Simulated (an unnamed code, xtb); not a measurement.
PBE against PBE0 for CH2F2Si, multiplicity 1. Each level is taken at its own relaxed geometries (xtb for GFN2-xTB; the unnamed code for the rest; where no basis is named, def2-TZVP; correlated levels with the program's default frozen cores; DFT functionals carry a dispersion term only where D3 is named).

The structure compared is the lowest at PBE0 among those that both levels reach and that pass the checks made (modes over 15 cm⁻¹, clear bonding, no singlet with degenerate open orbitals and, where defined, T1 under 0.022 for singlets or 0.03 for open shells and <S²> within 0.1 of the pure value). Its geometry at PBE0:

```xyz
6

F      1.6341     1.2606    -0.2238
C     -0.9664    -0.0066     0.0335
F      1.6627    -1.2380     0.1092
Si     0.7056     0.0048    -0.0246
H     -1.5075    -0.9317     0.1756
H     -1.5287     0.9109    -0.0700
```
Charge 0, spin multiplicity 1.

```json
[
 {"quantity": "F/C=[SiH]/F (Cs) above C=[Si](F)F (C2v) (kcal/mol)", "GFN2-xTB": "38.3", "PBE": "55.1", "PBE0": "58.1", "MP2": "-", "PBE − PBE0": "-3.0"},
 {"quantity": "FC[Si]F (Cs) above C=[Si](F)F (C2v) (kcal/mol)", "GFN2-xTB": "30.0", "PBE": "41.1", "PBE0": "42.4", "MP2": "-", "PBE − PBE0": "-1.3"},
 {"quantity": "FC(F)=[SiH2] (Cs) above C=[Si](F)F (C2v) (kcal/mol)", "GFN2-xTB": "-", "PBE": "87.3", "PBE0": "93.6", "MP2": "-", "PBE − PBE0": "-6.3"},
 {"quantity": "mean C–H bond (Å)", "GFN2-xTB": "1.074", "PBE": "1.088", "PBE0": "1.081", "MP2": "1.081", "PBE − PBE0": "+0.007"},
 {"quantity": "mean C–Si bond (Å)", "GFN2-xTB": "1.739", "PBE": "1.687", "PBE0": "1.673", "MP2": "1.679", "PBE − PBE0": "+0.014"},
 {"quantity": "mean F–Si bond (Å)", "GFN2-xTB": "1.591", "PBE": "1.595", "PBE0": "1.574", "MP2": "1.578", "PBE − PBE0": "+0.020"},
 {"quantity": "highest mode (cm⁻¹)", "GFN2-xTB": "3148", "PBE": "3218", "PBE0": "3297", "MP2": "3312", "PBE − PBE0": "-78"},
 {"quantity": "harmonic zero-point energy (kcal/mol)", "GFN2-xTB": "18.12", "PBE": "18.41", "PBE0": "19.13", "MP2": "19.15", "PBE − PBE0": "-0.72"}
]
```

A dash: that level gave no like point that passes the checks.

Energy differences are electronic, without zero-point terms. The ab initio and DFT runs are restricted. MP2 started from a stationary point reached with PBE0/def2-TZVP. Only some starts were tried; other isomers or loose complexes may lie lower. Modes are matched by rank, not by symmetry. 

PBE0 is itself an approximate functional, so these are differences between two approximations. Differences are taken before rounding.
Bonds are judged by distance (1.2 times the sum of covalent radii, 1.32 for bridging hydrogen, 1.5 where pieces are held stiffly; atoms across a flat four-ring of two O, N, S or halogen bridges, and doubly bridged s-block atoms, are not joined).
